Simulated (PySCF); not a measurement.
# Finite-field polarisability of N⁺ (nitrogen, charge +1)

[He] 2s2 2p2, high-spin 3P determinant. Computed with PySCF 2.14 in aug-cc-pCVTZ-DK, with the spin-free X2C one-electron Hamiltonian (Gaussian nucleus). Frozen: 1s2. Energy changes in a uniform field (μhartree):

| axis | F (au) | HF | MP2 | CCSD | CCSD(T) |
| --- | --- | --- | --- | --- | --- |
| x | 0.0071 | -100.657 | -90.914 | -92.152 | -92.270 |
| x | 0.0142 | -402.617 | -363.760 | -368.654 | -369.123 |
| y | 0.0072 | -101.085 | -96.829 | -95.694 | -95.744 |
| y | 0.0144 | -404.381 | -387.391 | -382.854 | -383.054 |

By symmetry the remaining axis equals y.

Derive α along x at CCSD(T) from the two fields.

With ΔE = −αF²/2 − γF⁴/24, α = −(16 ΔE(F) − ΔE(2F))/(6F²) = 3.661 bohr³.

And the mean polarisability at each level?

The components xx, yy, zz at CCSD(T) are 3.661, 3.694, 3.694, the third axis being equal by symmetry to one of the two computed. Means: HF 3.931, MP2 3.693, CCSD 3.680, CCSD(T) 3.683 bohr³.
